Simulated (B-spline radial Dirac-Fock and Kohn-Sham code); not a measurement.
How core holes in Og decay

System: atomic oganesson in the configuration [Rn] 5f14 6d10 7s2 7p6 (predicted ground configuration).

The run's input, task.json:

```json
{"items": [{
  "Z": 118,
  "q": 0,
  "cfg": [[1, 0, 2], [2, 0, 2], [2, 1, 6], [3, 0, 2], [3, 1, 6], [3, 2, 10], [4, 0, 2], [4, 1, 6], [4, 2, 10], [4, 3, 14], [5, 0, 2], [5, 1, 6], [5, 2, 10], [5, 3, 14], [6, 0, 2], [6, 1, 6], [6, 2, 10], [7, 0, 2], [7, 1, 6]],
  "A": 295,
  "rrms": 6.1352,
  "do": ["binding", "quiet", "decay"],
  "holes": ["K", "L1", "L2", "L3", "M1", "M2", "M3", "M4", "M5", "N1", "N2", "N3", "N4", "N5", "N6", "N7"]
}]}
```

Launch: `python xray_run.py task.json out`

These are calculated numbers from a radial finite-basis atomic code; the model is independent-particle rates on relativistic LDA orbitals of the hole state (multipoles up to L = 3, Coulomb Auger matrix elements, transition energies from Dirac-Fock).

Partial widths are in eV. Coster-Kronig decay leaves a hole in the same principal shell; its rates are the weakest part of the model, often 1.5 to 2.5 times too large and more for N holes. Holes without an open Auger channel, or with an unreliable SCF state, are not listed.

```csv
hole,radiative,Auger,Coster-Kronig,total,fluorescence yield,lifetime (fs)
1s,237,4.32,0,241,0.982,0.00273
2s,10.4,2.75,10.8,23.9,0.433,0.0275
2p1/2,14.6,3.29,3.96,21.8,0.668,0.0301
2p3/2,11.3,6.50,0,17.8,0.636,0.0369
3s,0.720,2.31,18.7,21.7,0.0331,0.0303
3p1/2,0.605,2.33,14.5,17.4,0.0348,0.0378
3p3/2,0.627,4.44,11.9,16.9,0.0370,0.0389
3d3/2,0.892,5.98,0.824,7.70,0.116,0.0855
3d5/2,0.787,6.45,0,7.24,0.109,0.0909
4s,0.0737,1.07,15.9,17.0,0.00433,0.0387
4p1/2,0.0764,1.14,28.0,29.2,0.00261,0.0225
4p3/2,0.0391,1.51,10.7,12.2,0.00319,0.0537
4d3/2,0.0295,1.78,6.07,7.89,0.00374,0.0834
4d5/2,0.0240,1.96,5.93,7.91,0.00303,0.0832
4f5/2,0.00120,1.68,0.00340,1.68,0.000714,0.392
4f7/2,0.000993,1.91,0,1.91,0.000521,0.345
```
